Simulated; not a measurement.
A set of 12 reactions (substitution), with CCSD(T)/CBS values in kJ/mol:

```csv
reaction,ΔE
`F[SiH2]C(Cl)Br` + H–F → `F[SiH2]C(F)Cl` + HBr,43.9
`C/C(Br)=C\F` + `N[SiH]([SiH3])S` → `CS[SiH](N)[SiH3]` + `F/C=C/Br`,30.6
`CC(O)(F)[SeH]` + `C=[C]([AlH2])S` → `C=[C]([AlH2])SC` + `OC(F)[SeH]`,34.3
`BC1C[SiH2]1` + CH₃NH₂ → `CNC1C[SiH2]1` + BH₃,131.5
`CC(C)C(C)(C)C` + `OB(O)F` → `CC(C)OB(O)F` + `CC(C)C`,29.8
`C=COCC` + `Cl[SiH2][NH][GeH3]` → `C=C[N]([GeH3])[SiH2]Cl` + `CCO`,-0.7
`C[SeH]` + `C1NCS1` → `CN1CSC1` + H₂Se,5.0
`BCB(C)Cl` + `FCS` → `BCSCF` + `CBCl`,65.2
`COC(=O)C(F)(F)F` + `CCCO` → `CCCOC(=O)OC` + `FC(F)F`,-59.2
`N#[C][Sn]([C]#N)([C]#N)[C]#N` + `O=CO` → `N#COC=O` + `N#[C][SnH]([C]#N)[C]#N`,118.3
`C[SiH]([SiH3])I` + `[NH2][ZnH]` → `C[NH][ZnH]` + `[SiH3][SiH2]I`,97.9
`NC([SiH3])[SeH]` + H–F → `NC(F)[SeH]` + SiH₄,47.6
```

Isolated molecules relaxed with PBE0-D4/def2-TZVP; ΔE leaves out vibrations. CBS: MP2 limit from def2 TZ/QZ plus the TZ coupled-cluster correction, frozen cores. This one scheme is used for every species. Double bonds are as drawn, so ΔE can hold a change between cis and trans. DFT in def2-TZVPP. B3LYP here is the variant with VWN-RPA as its local correlation; programs differ in this. Elements past krypton have def2 core potentials. For Br, Ge, I, Se, Sn outer-core shells are correlated without core-valence functions, which leaves a few kJ/mol of doubt a bond. Scalar relativity is left out up to krypton. One conformer a species, not always the lowest.

(1) Give the mean, mean absolute and largest difference (level minus CCSD(T)/CBS, kJ/mol) for: PBE-D4, r2SCAN-D4, PBE0-D4, B3LYP-D4, ωB97X-V, ωB97M-V, PBE0, B3LYP, HF/def2-TZVPP, CCSD(T)/def2-TZVPP, MP2/def2-QZVPP, SCS-MP2/def2-QZVPP, HF/CBS(def2), CCSD/CBS(def2). (Best estimate.)

The largest T1 diagnostic in the set is 0.017, for `N#COC=O` (customary mark 0.02).

CCSD(T)/CBS is a level of theory with its own doubt, and the functionals carry their triple-zeta basis error, so these figures describe this set and don't rank the functionals.

Results:

(1) Computed: 
| level | mean | mean absolute | largest |
| --- | --- | --- | --- |
| PBE-D4 | -5.7 | 8.3 | -27.7 |
| r2SCAN-D4 | -5.2 | 8.4 | -23.3 |
| PBE0-D4 | -4.7 | 6.5 | -22.0 |
| B3LYP-D4 | -7.8 | 8.3 | -20.5 |
| ωB97X-V | -7.3 | 8.5 | -22.0 |
| ωB97M-V | -4.0 | 5.2 | -16.3 |
| PBE0 | -5.9 | 9.1 | -23.6 |
| B3LYP | -10.0 | 12.6 | -31.9 |
| HF/def2-TZVPP | -13.7 | 17.7 | -38.6 |
| CCSD(T)/def2-TZVPP | -1.9 | 2.9 | -7.1 |
| MP2/def2-QZVPP | 3.3 | 4.4 | 12.4 |
| SCS-MP2/def2-QZVPP | -0.7 | 1.9 | -5.3 |
| HF/CBS(def2) | -13.6 | 17.6 | -39.0 |
| CCSD/CBS(def2) | -1.2 | 2.0 | -4.6 |

Wall times of runs on species here (2 to 23 atoms): PBE-D4/def2-TZVPP single point (47 runs), 0.2 to 17 s each on 2 to 4 threads, plus one NVIDIA H100 GPU for 7 of the runs; B97M-V/def2-TZVPP single point (37 runs), 0.45 to 29 s each on 2 to 4 threads, plus one NVIDIA H100 GPU for 4 of the runs; wB97M-V/def2-TZVPP single point (47 runs), 0.55 to 36 s each on 2 to 4 threads, plus one NVIDIA H100 GPU for 7 of the runs; PBE0-D4/def2-TZVP vibrational analysis (34 runs), 1.2 s to 5.5 min each on 2 to 4 threads, plus one NVIDIA H100 GPU for one of the runs. They ran on various AMD EPYC, Arm Neoverse and Intel Xeon processors (where recorded). Some hosts and some GPUs were shared, so the times are rough. The program was a development build.
